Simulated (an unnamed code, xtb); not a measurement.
One start relaxed at several levels (xtb for GFN2-xTB, else the unnamed code in def2-TZVP with def2 ECPs; the unnamed code runs restricted): SbBr3 (intended: SMILES [Br][Sb]([Br])[Br]), all coordinates scaled by 1.25.

```xyz
4

Sb     0.3756     0.8074     0.8415
Br     2.3639    -0.2482    -1.4182
Br    -2.0283     1.5039    -1.1338
Br    -0.7112    -2.0632     1.7103
```
Charge 0, spin multiplicity 1.

Bonds are judged by distance (1.2 times the sum of covalent radii, 1.32 for bridging hydrogen, 1.5 where pieces are held stiffly; atoms across a flat four-ring of two O, N, S or halogen bridges, and doubly bridged s-block atoms, are not joined).

```
level          first stationary point  lowering from it (kcal/mol)  final structure  point group  Br–Sb bonds (Å)  lowest mode (cm⁻¹)  rough cost (core-s, shared machine)
------------  -----------------------  ---------------------------  ---------------  -----------  ---------------  ------------------  -----------------------------------
GFN2-xTB                      minimum                          0.0       same bonds          C3v            2.552                  65                                    -
PBE                           minimum                          0.0       same bonds          C3v   2.530 to 2.531                  70                                  200
B3LYP (VWN5)  not tested (no Hessian)                          0.0       same bonds          C3v            2.531                   -                                  400
```
